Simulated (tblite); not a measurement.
Parent: `[CH3:1][SiH2:2][C@@H:3]([F:4])[Cl:5]` with C1–Si2–C3–F4 -59°, C2H6ClFSi.

Computed geometry: GFN2-xTB, gas phase. One conformer each, not checked by frequencies here.

```
coordinate of the parent    value
                  C1–Si2  1.890 Å
                  Si2–C3  1.937 Å
                   C3–F4  1.367 Å
                  C3–Cl5  1.785 Å
               C1–Si2–C3   106.9°
               Si2–C3–F4   110.7°
              Si2–C3–Cl5   109.7°
               F4–C3–Cl5   108.0°
```

Task: How does the shared frame change in `[F:1][C@@H:2]([Cl:3])[SiH2:4][CH2:5][C:6]([F:7])([F:8])[F:9]` with F1–C2–Si4–C5 -58°, C2–Si4–C5–C6 179°, C3H5ClF4Si? Atoms pair as C1 = C5, Si2 = Si4, C3 = C2, F4 = F1, Cl5 = Cl3 (parent first).

Result: 
| parent | relative | value in the relative | change |
| --- | --- | --- | --- |
| C1–Si2 | C5–Si4 | 1.907 Å | +0.017 |
| Si2–C3 | Si4–C2 | 1.931 Å | -0.006 |
| C3–F4 | C2–F1 | 1.365 Å | -0.002 |
| C3–Cl5 | C2–Cl3 | 1.785 Å | 0.000 |
| C1–Si2–C3 | C5–Si4–C2 | 104.6° | -2.3 |
| Si2–C3–F4 | Si4–C2–F1 | 110.8° | +0.1 |
| Si2–C3–Cl5 | Si4–C2–Cl3 | 108.4° | -1.3 |
| F4–C3–Cl5 | F1–C2–Cl3 | 108.4° | +0.4 |

Of the parent's bonds, C1–Si2 changes most (+0.017 Å). Bonds of the relative outside the shared frame: C5–C6 1.498, C6–F7 1.345, C6–F8 1.342, C6–F9 1.345 Å. Point group C1 → C1.

Task: How does the shared frame change in `[F:1][C@@H:2]([Cl:3])[SiH2:4][CH2:5][CH:6]([Cl:7])[Cl:8]` with F1–C2–Si4–C5 -60°, C2–Si4–C5–C6 177°, Si4–C5–C6–Cl7 58°, C3H6Cl3FSi? Atoms pair as C1 = C5, Si2 = Si4, C3 = C2, F4 = F1, Cl5 = Cl3 (parent first).

Result: 
```tsv
parent	relative	value in the relative	change
C1–Si2	C5–Si4	1.907 Å	+0.017
Si2–C3	Si4–C2	1.933 Å	-0.004
C3–F4	C2–F1	1.365 Å	-0.002
C3–Cl5	C2–Cl3	1.784 Å	-0.001
C1–Si2–C3	C5–Si4–C2	104.0°	-2.9
Si2–C3–F4	Si4–C2–F1	110.9°	+0.2
Si2–C3–Cl5	Si4–C2–Cl3	109.1°	-0.6
F4–C3–Cl5	F1–C2–Cl3	108.1°	+0.1
```

Of the parent's bonds, C1–Si2 changes most (+0.017 Å). Bonds of the relative outside the shared frame: C5–C6 1.508, C6–Cl7 1.778, C6–Cl8 1.778 Å. Point group C1 → C1.

Timing: 3 timed runs behind this (GFN2-xTB geometry optimisation; inputs of 11 to 14 atoms) took 0.33 to 1.6 s of wall time each, on one thread of Arm Neoverse V1 or Arm Neoverse V2. The hosts were shared, so the times are rough.
